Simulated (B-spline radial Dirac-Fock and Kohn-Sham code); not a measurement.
# Photoemission from Md at 12000 eV, detector at θ = 90°, φ = 0°

System: neutral mendelevium, [Rn] 5f13 7s2. The computed values come from a B-spline atomic structure program: Dirac-Hartree-Slater photoionisation with a Latter tail; cross sections with all multipoles, angular parameters from the dipole term and its interference with E2. Thresholds are orbital energies of the model. For linearly polarised light dσ/dΩ = σ/(4π) [1 + β P₂(cos θ) + (δ + γ cos²θ) sin θ cos φ], with θ from the polarisation vector and φ the angle between the beam and the projection of the electron momentum on the plane normal to the polarisation. The dipole factor is 1 + βP₂ and the non-dipole term is the rest of the bracket. Open shells are filled statistically over j.

```
subshell  threshold (eV)   σ (kb)     β      γ       δ  dipole factor  non-dipole term  dσ/dΩ (kb/sr)
      3s          7412.0     4.15  1.67   0.75  -0.010          0.167           -0.010         0.0518
   3p1/2          7010.2     6.38  1.54   0.06  -0.007          0.231           -0.007          0.114
   3p3/2          5539.5     12.6  1.63  -0.03   0.036          0.187           +0.036          0.222
   3d3/2          4897.6     10.1  1.33   0.80   0.161          0.333           +0.161          0.396
   3d5/2          4616.0     12.4  1.25   1.00   0.156          0.377           +0.156          0.526
      4s          1997.1     1.36  1.72   0.08  -0.013          0.142           -0.013         0.0140
   4p1/2          1806.6     1.85  1.67   0.12  -0.013          0.165           -0.013         0.0223
   4p3/2          1403.4     3.35  1.75   0.22   0.036          0.124           +0.036         0.0425
   4d3/2          1099.7     2.29  1.43   1.15   0.131          0.287           +0.131         0.0761
   4d5/2          1028.1     2.83  1.25   1.26   0.142          0.377           +0.142          0.117
   4f5/2           626.5    0.464  0.86   1.74   0.393          0.569           +0.393         0.0355
   4f7/2           606.3    0.546  0.81   1.75   0.410          0.594           +0.410         0.0437
      5s           463.8    0.398  1.73  -0.02  -0.013          0.137           -0.013        0.00392
   5p1/2           383.6    0.500  1.69   0.17  -0.014          0.156           -0.014        0.00566
   5p3/2           277.5    0.867  1.78   0.29   0.035          0.112           +0.035         0.0102
   5d3/2           159.1    0.499  1.44   1.22   0.124          0.281           +0.124         0.0161
   5d5/2           143.3    0.606  1.24   1.31   0.139          0.380           +0.139         0.0251
   5f5/2           12.28   0.0579  0.85   1.75   0.386          0.574           +0.386        0.00443
   5f7/2            9.91   0.0658  0.80   1.75   0.404          0.600           +0.404        0.00526
      6s           66.32   0.0810  1.73  -0.04  -0.013          0.135           -0.013       0.000790
   6p1/2           41.96   0.0848  1.69   0.19  -0.014          0.154           -0.014       0.000946
   6p3/2           25.45    0.123  1.78   0.30   0.035          0.110           +0.035        0.00142
      7s            5.70  0.00592  1.73  -0.04  -0.013          0.135           -0.013       5.76e-05
```
